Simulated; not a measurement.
Ag(pzH)(SiH3) (C₃H₇AgN₂Si): single points at one geometry.

```yaml
crystal:
  periodic: [false, false, false]
  atoms:
    - {symbol: Ag, position_ang: [0.114398, 0.041225, -1.515187]}
    - {symbol: C, position_ang: [1.066786, 0.320135, 1.607149]}
    - {symbol: C, position_ang: [0.571256, 0.163912, 2.921859]}
    - {symbol: C, position_ang: [-0.753848, -0.236610, 2.757421]}
    - {symbol: N, position_ang: [0.114067, 0.037150, 0.702846]}
    - {symbol: N, position_ang: [-0.975716, -0.296748, 1.418307]}
    - {symbol: Si, position_ang: [0.032613, 0.019357, -3.896866]}
    - {symbol: H, position_ang: [2.063820, 0.623474, 1.267240]}
    - {symbol: H, position_ang: [1.103403, 0.320217, 3.865094]}
    - {symbol: H, position_ang: [-1.540104, -0.478608, 3.480686]}
    - {symbol: H, position_ang: [-1.833398, -0.553592, 0.926015]}
    - {symbol: H, position_ang: [1.349300, 0.376906, -4.557610]}
    - {symbol: H, position_ang: [-0.971098, 0.988762, -4.489196]}
    - {symbol: H, position_ang: [-0.341490, -1.325600, -4.487769]}
basis:
  gaussian: {orbitals: def2-TZVP, initial_orbitals: start.molden}
hamiltonian: {xc: pbe, dispersion: d4}
scf: {omitted_lower_state_checks: [starts]}
output: {forces: true, orbitals: {seedname: orbitals}}
```

The file start.molden holds the orbitals of an earlier run on this structure, at another level or in another basis.

```sh
$ dft run in.yaml --threads 4 --pin off --events-out ev --progress --plain --max-ram 4787MiB
```

It prints (some lines left out):

```
Functional definition: PBE
1763 factors; their error is unknown
mean field evaluation 1: about -18073.6733 eV, gradient 1.2e1 eV
mean field evaluation 2: about -18073.8486 eV, gradient 1.9e-1 eV
mean field evaluation 4: about -18073.8093 eV, gradient 9.4e-4 eV
mean field -18073.80933943 eV, -664.2002423561 hartree, gradient 1.9e-5 eV, S^2 0.000000; 0 other end points of the search recorded, 0 dependent functions left out
reference -18073.80939905 eV, -664.2002445471 hartree; 36, 36 occupied and 238, 238 virtual orbitals, 1763 factors
Total energy: -18074.17960566 eV, -664.2138493891 hartree
Atom 0 at     0.114398     0.041225    -1.515187 Å, force    -0.000089     0.001602    -0.068081 eV/Å
Atom 1 at     1.066786     0.320135     1.607149 Å, force     0.056146     0.023412     0.072170 eV/Å
Atom 2 at     0.571256     0.163912     2.921859 Å, force    -0.073221    -0.026330    -0.045348 eV/Å
Atom 3 at    -0.753848    -0.236610     2.757421 Å, force     0.039921     0.013157     0.102246 eV/Å
Atom 4 at     0.114067     0.037150     0.702846 Å, force     0.217885     0.059052    -0.026665 eV/Å
Atom 5 at    -0.975716    -0.296748     1.418307 Å, force    -0.236399    -0.070601     0.151059 eV/Å
Atom 6 at     0.032613     0.019357    -3.896866 Å, force    -0.005438    -0.002619    -0.096548 eV/Å
Atom 7 at     2.063820     0.623474     1.267240 Å, force    -0.334632    -0.101519     0.111209 eV/Å
Atom 8 at     1.103403     0.320217     3.865094 Å, force    -0.179940    -0.053472    -0.310168 eV/Å
Atom 9 at    -1.540104    -0.478608     3.480686 Å, force     0.257184     0.079881    -0.237756 eV/Å
Atom 10 at    -1.833398    -0.553592     0.926015 Å, force     0.251648     0.075292     0.145601 eV/Å
Atom 11 at     1.349300     0.376906    -4.557610 Å, force    -0.136365    -0.036714     0.073070 eV/Å
Atom 12 at    -0.971098     0.988762    -4.489196 Å, force     0.103748    -0.097549     0.065326 eV/Å
Atom 13 at    -0.341490    -1.325600    -4.487769 Å, force     0.039550     0.136408     0.063885 eV/Å
Dipole moment:    -0.282039    -0.089657     1.723053 e Å
Checks for a lower state left out: starts
```

Hardware: 4 threads of Arm Neoverse V1 on a shared host. Wall time 4.4 s.

The first input with `hamiltonian: {xc: {name: r2SCAN0}, dispersion: d4}`, `output: {orbitals: {seedname: orbitals}}` (abridged; 10 s):

```
Functional definition: r2SCAN0
mean field -18080.00255525 eV, -664.4278388396 hartree, gradient 8.7e-6 eV, S^2 0.000000
Total energy: -18080.11232226 eV, -664.4318727029 hartree
Checks for a lower state left out: starts
```

The first input with `correlation: {method: mp2}`, `output: {orbitals: {seedname: orbitals}}` and without the key `hamiltonian` (abridged; 6.5 s):

```
Functional definition: HF
mean field -18005.41030997 eV, -661.6866243858 hartree, gradient 4.9e-6 eV, S^2 0.000000
10 core orbitals not correlated, not the lowest: weight in the atoms' cores, before any rotation towards them, 1.000 or more for the frozen orbitals, at most 0.000 for the correlated occupied ones
second order -41.09586525 eV of doubles, -0.00000000 eV of singles
Total energy: -18046.50617521 eV, -663.1968695779 hartree
Checks for a lower state left out: starts
```

As the first input, with `gaussian: {orbitals: def2-SVP, initial_orbitals: start.molden}`, `correlation: {method: ccsd_t}`, `output: {orbitals: {seedname: orbitals}}` and without the key `hamiltonian` (abridged; 79 s):

```
Functional definition: HF
mean field -17995.00955744 eV, -661.3044037802 hartree, gradient 1.5e-6 eV, S^2 0.000000
10 core orbitals not correlated, not the lowest: weight in the atoms' cores, before any rotation towards them, 1.000 or more for the frozen orbitals, at most 0.000 for the correlated occupied ones
second order -32.73224427 eV of doubles, -0.00000000 eV of singles
cycle   1  -32.26043834 eV  change    4.7e-1 eV  update   1.6e-1
cycle   2  -33.23063647 eV  change   -9.7e-1 eV  update   5.2e-2
cycle   3  -33.47999246 eV  change   -2.5e-1 eV  update   2.9e-2
cycle   4  -33.46553394 eV  change    1.4e-2 eV  update   9.2e-3
cycle   5  -33.45679848 eV  change    8.7e-3 eV  update   4.6e-3
cycle   6  -33.45919395 eV  change   -2.4e-3 eV  update   1.6e-3
cycle   7  -33.45876753 eV  change    4.3e-4 eV  update   6.9e-4
cycle   8  -33.45805421 eV  change    7.1e-4 eV  update   2.4e-4
cycle   9  -33.45809187 eV  change   -3.8e-5 eV  update   8.5e-5
cycle  10  -33.45820266 eV  change   -1.1e-4 eV  update   3.2e-5
cycle  11  -33.45815150 eV  change    5.1e-5 eV  update   1.6e-5
perturbative correction -1.29513206 eV, -0.0475952253 hartree
Total energy: -18029.76284100 eV, -662.5815633944 hartree
Checks for a lower state left out: starts
```

Geometry: PBE-D4/def2-SVP.

In the def2 sets Ag takes a core potential; there is no spin–orbit coupling. Correlated methods freeze 10 core orbitals; core or outer-core shells of Ag are correlated, in sets that lack core-valence functions. At MP2/def2-TZVP, CCSD(T)/def2-SVP the test of the restricted singlet for broken spin symmetry was undecided. No other spin state of charge 0 was run.
